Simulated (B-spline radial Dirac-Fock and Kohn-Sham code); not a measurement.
## Bk²⁺: photoemission with 300 eV photons

System: the Bk²⁺ ion, configuration [Rn] 5f9.

These are calculated numbers from a radial atomic solver; the model is Dirac-Hartree-Slater photoionisation with all multipoles and Dirac-Fock thresholds. The asymmetry parameter β is from the dipole term alone. Kinetic energies are from the vacuum level. Open shells are spread statistically over j, without multiplet splitting.

The last column is dσ/dΩ = σ/(4π) · [1 − (β/2) P₂(cos θ)] at θ = 0° from the beam of unpolarised light.

```
  subshell  electrons  binding (eV)  kinetic (eV)  σ (kb)      β  dσ/dΩ (kb/sr)
O3 (5p3/2)          4         269.3         30.67     274  -0.63           28.7
O4 (5d3/2)          4         154.1         145.9     108   0.27           7.44
O5 (5d5/2)          6         142.5         157.5     160  -0.43           15.4
O6 (5f5/2)       3.86         21.84         278.2    59.0  -0.70           6.34
O7 (5f7/2)       5.14         20.31         279.7    88.8  -0.58           9.13
   P1 (6s)          2         76.79         223.2    20.8   0.54           1.21
P2 (6p1/2)          2         52.18         247.8    19.6   0.24           1.37
P3 (6p3/2)          4         39.39         260.6    49.3  -0.08           4.08
```

Branching ratios of the spin-orbit partners (statistical value in brackets): 5d 1.48 (1.50), 5f 1.51 (1.33), 6p 2.51 (2.00).
